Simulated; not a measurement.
All-electron atom: Ar+ in [He] 2s2 2p5 3s2 3p5 3d1 (not the ground configuration).

Method: non-relativistic Kohn-Sham, exchange-only PBE, spin-polarised, spherical densities, point nucleus; open shells are filled with parallel spins first; computed with a radial shooting solver on a logarithmic mesh with Libxc functionals.

Energy parts (eV):
part                  energy
total             -14064.267
kinetic            14064.267
electron-nucleus  -33051.908
Hartree             5697.670
exchange            -774.297

Orbitals (lengths in bohr, moments of r in powers of bohr; r(max) is where P^2 peaks; r(90%) holds 90 % of the orbital's charge):
orbital  occ.  eigenvalue (eV)   r(max)      <r^4>     <r^2>  r(90%)
1s up       1        -3168.529  0.05653  0.0002556  0.009976   0.154
1s down     1        -3165.865  0.05651  0.0002547  0.009961   0.154
2s up       1        -337.6898   0.3362    0.06852    0.1967   0.634
2s down     1        -332.8121   0.3369    0.06937    0.1979   0.636
2p up       3        -275.9731   0.2759    0.05667    0.1652   0.602
2p down     2        -270.3830   0.2768    0.05785    0.1668   0.605
3s up       1         -42.1393    1.110      6.123     1.934    1.94
3s down     1         -39.6250    1.116      6.408     1.971    1.96
3p up       3         -27.0830    1.166      10.12     2.381    2.20
3p down     2         -24.6792    1.177      11.02     2.469    2.24
3d up       1          -6.1251    1.404      139.6     7.341    4.18
4s up       0          -7.1239    3.548      570.3     19.19    6.07
4p up       0          -4.8065    4.382       1325     29.21    7.50

The highest occupied level is 3d up at -6.125 eV. The configuration is held as typed, so some empty levels lie below it. The density falls to 0.001 e/bohr^3 at r = 3.68 bohr. Summed over all electrons, <r^2> = 24.57 bohr^2, which gives a Langevin (diamagnetic) susceptibility term of -19.5 x 10^-6 cm^3/mol. The spin density at the nucleus is -0.291 e/bohr^3 (1s -1.956, 2s 1.331, 3s 0.335), a Fermi contact field of -15.3 T. The electron density at the nucleus is 3868 e/bohr^3.

Time and hardware: the calculation behind this took 0.13 s on one thread (processor not recorded).
